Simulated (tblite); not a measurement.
Compound: C8H9O (doublet state).
Geometry (GFN2-xTB, Å), atoms numbered from 1 in this order:
```xyz
18
C8H9O angstrom
C     -0.9699    2.1188   -0.6103
C     -0.6334    1.0053    0.0087
C      0.4722    0.0276   -0.0517
C      1.5774   -0.0770   -0.8489
C      2.5820   -1.1617   -0.7325
C     -0.0734   -0.6936    1.0145
C     -1.2780    0.2046    1.1402
C     -2.5372   -0.5112    0.7462
O     -3.4839   -0.6958    1.4584
H     -0.3598    2.5367   -1.3935
H     -1.8643    2.6601   -0.3507
H      1.7452    0.6718   -1.6089
H      2.3040   -1.8719    0.0406
H      3.5629   -0.7458   -0.4939
H      2.6839   -1.6888   -1.6829
H      0.1887   -1.5856    1.5469
H     -1.4207    0.7164    2.0951
H     -2.5044   -0.9036   -0.2890
```

Level: GFN2-xTB in tblite, geometry and Hessian alike; calculated harmonic values, unscaled, isolated species. This tight-binding method is rough: wavenumbers can miss measured ones by several per cent, in bad cases by 10 to 20. One conformer, not necessarily the lowest. Open shells enter through the occupations alone, without spin polarisation, and single modes of such species can be off by tens of per cent.

Harmonic wavenumbers (cm⁻¹): 32.0, 71.0, 106.6, 134.6, 161.8, 189.8, 279.7, 324.8, 367.3, 419.9, 521.0, 591.5, 614.2, 693.6, 700.4, 737.0, 828.7, 890.9, 893.7, 936.4, 987.4, 996.7, 1029.8, 1061.9, 1071.2, 1134.9, 1151.7, 1173.8, 1202.6, 1227.0, 1357.9, 1374.4, 1394.3, 1399.9, 1459.6, 1468.4, 1565.1, 1768.4, 1773.1, 2760.9, 2944.9, 2964.8, 2988.3, 3056.5, 3082.8, 3099.7, 3124.5, 3153.5.

A = 3119, B = 996.2, C = 803.8 MHz; mass 121.065 u (most abundant isotopes); point group C1, symmetry number 1; spin multiplicity 2.

Question: Zero-point energy?

Answer: ½Σν̃ = 30634 cm⁻¹ = 87.59 kcal/mol.

Question: Give the ideal-gas entropy at 500 K and 1 bar in the rigid-rotor, harmonic-oscillator model (classical rotation).

Answer: Translation 42.88, rotation 30.79, vibration 48.84, spin (R ln 2) 1.38: S = 123.9 cal/(mol K).

Question: And Cp and H(500 K) − H(0)?

Answer: Cp = 54.81 cal/(mol K), of which vibrations give 46.86 (their classical limit is 48 R = 95.4); H(500 K) − H(0) = 16.21 kcal/mol without the zero-point energy, 12.23 from vibrations.

Question: What must be added to the electronic energy to get the Gibbs energy at 500 K and 1 bar?

Answer: ZPE + [H(500 K) − H(0)] − T·S = 87.59 + 16.21 − 61.94 = 41.86 kcal/mol.

Question: Blend soft modes into free rotors: weight 1/[1 + (100 cm⁻¹/ν̃)⁴] for the oscillator and the rest for a rotor with moment μB/(μ + B), μ = h/(8π²ν), B = 10⁻⁴⁴ kg m². What vibrational entropy results?

Answer: 44.73 cal/(mol K) in place of 48.84, which changes −T·S at 500 K by +2.05 kcal/mol.

Question: How do the functions run with temperature in this model?

Answer: 
| T (K) | S (cal/(mol K)) | Cp (cal/(mol K)) | H − H(0) (kcal/mol) | G − H(0) (kcal/mol) | ln q(vib) |
| --- | --- | --- | --- | --- | --- |
| 100 | 71.7 | 18.8 | 1.34 | -5.84 | 2.05 |
| 200 | 87.5 | 27.7 | 3.66 | -13.84 | 4.72 |
| 300 | 100.5 | 37.3 | 6.90 | -23.25 | 7.28 |
| 800 | 153.6 | 71.5 | 35.38 | -87.52 | 19.41 |
| 1000 | 170.4 | 78.6 | 50.43 | -119.95 | 23.83 |

q(vib) and H(0) count from the zero-point level.

Hindered rotation and anharmonicity are outside this model. Other conformers, if any are populated, would add a mixing term that is left out. The structure is chiral; the term R ln 2 for an equal mix with its mirror image is left out.

Time and hardware: the GFN2-xTB harmonic vibrations run behind this (18 atoms in its input) took 0.64 s of wall time on one thread of Arm Neoverse V1. The host was shared with other jobs.
